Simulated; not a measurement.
cis-[Co(NCS)2(en)2]+ (C₆H₁₆CoN₆S₂⁺). Total charge 1; singlet. Geometry PBE-D4/def2-SVP, basis def2-TZVP.

```tsv
run	HOMO (eV)	LUMO (eV)
A	-11.12	-3.59
B	-8.79	-6.00
C	-9.18	-5.64
D	-8.37	-6.50
E	-8.14	-6.59
```

HSE06 is defined as in plane-wave codes, on full-range PBE exchange. Single mean-field runs in def2-TZVP are fitted with def2-universal-jkfit.

Task: The runs used HSE06, PBE, PBE0, r2SCAN, ωB97M-V. Estimate which is which.

Result: A ωB97M-V (range-separated); B HSE06 (range-separated); C PBE0 (25 % exact exchange); D r2SCAN (0 % exact exchange); E PBE (0 % exact exchange). Exact exchange lowers occupied and raises empty levels; among semilocal functionals meta-GGAs tend to open the gap a little, and such runs are hard to tell apart. The gap grows from 1.55 eV (PBE) to 7.53 eV (ωB97M-V). The restricted singlet is unstable towards broken spin symmetry in Hartree–Fock (as tested in another run); at ωB97M-V/def2-TZVP, HSE06-D4/def2-TZVP, PBE0-D4/def2-TZVP, r2SCAN-D4/def2-TZVP and others this wasn't settled.

Timing: 5 timed runs behind this (inputs of 31 atoms) took 3.3 to 6.5 s of wall time each (median 4.6 s), on one NVIDIA H100 GPU, with 2 threads of AMD EPYC 7R13. The hosts and some GPUs were shared with other jobs. The program was a development build.
